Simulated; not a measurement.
Values are calculated unless marked as measured or tabulated.
Ra IV, configuration [Hg] 6p5. Code: a radial shooting solver on a logarithmic mesh with Libxc functionals. Model: Dirac Kohn-Sham, PBEsol, spin-unpolarised, spherical densities, finite nucleus; open shells fill j = l - 1/2 first; Fermi nuclear charge, rms radius 5.7211 fm.

Unscreened Slater integrals over Kohn-Sham orbitals (hartree). Large and small components are both included. Empty in this configuration: 7s1/2.

integral            value
F0(6p3/2,6p3/2)   0.43745
F2(6p3/2,6p3/2)   0.24093
F0(6p3/2,6p1/2)   0.45924
G2(6p3/2,6p1/2)   0.24206
F0(6p3/2,6s1/2)   0.47950
G1(6p3/2,6s1/2)   0.28975
F0(6p3/2,5d5/2)   0.53260
F2(6p3/2,5d5/2)   0.17634
G1(6p3/2,5d5/2)  0.054635
G3(6p3/2,5d5/2)  0.051510
F0(6p3/2,7s1/2)   0.29675
G1(6p3/2,7s1/2)  0.039609
F0(6p1/2,6p1/2)   0.48649
F0(6p1/2,6s1/2)   0.51248
G1(6p1/2,6s1/2)   0.35102
F0(6p1/2,5d5/2)   0.58326
G3(6p1/2,5d5/2)  0.076768
F0(6p1/2,7s1/2)   0.30219
G1(6p1/2,7s1/2)  0.027630
F0(6s1/2,6s1/2)   0.54475
F0(6s1/2,5d5/2)   0.63877
G2(6s1/2,5d5/2)   0.12261
F0(6s1/2,7s1/2)   0.30737
G0(6s1/2,7s1/2)  0.016906
F0(5d5/2,5d5/2)   0.89252
F2(5d5/2,5d5/2)   0.47254
F4(5d5/2,5d5/2)   0.32023
F0(5d5/2,7s1/2)   0.32415
G2(5d5/2,7s1/2)  0.016573
F0(7s1/2,7s1/2)   0.25037

Timing: the run behind this took 0.22 s of wall time on one thread (processor not recorded).
